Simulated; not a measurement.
All-electron atom: Zn7+ in [Ne] 3p6 3d7 (not the ground configuration). All-electron calculation, non-relativistic Kohn-Sham, r2SCAN, spin-polarised, spherical densities, point nucleus; open shells are filled with parallel spins first; meta-GGA in the generalised Kohn-Sham scheme. Program: a radial shooting solver on a logarithmic mesh with Libxc functionals.

X-ray form factor f0, the Fourier transform of the density (f0(0) = 23):

sin(theta)/lambda (1/angstrom)  f0 (electrons)
0.05                                    22.866
0.1                                     22.470
0.15                                    21.837
0.2                                     21.000
0.25                                    20.005
0.3                                     18.898
0.4                                     16.538
0.5                                     14.242
0.6                                     12.218
0.8                                      9.253
1                                        7.506
1.25                                     6.251
1.5                                      5.385
2                                        3.948

The run behind this took 0.11 s of wall time on one thread (processor not recorded).
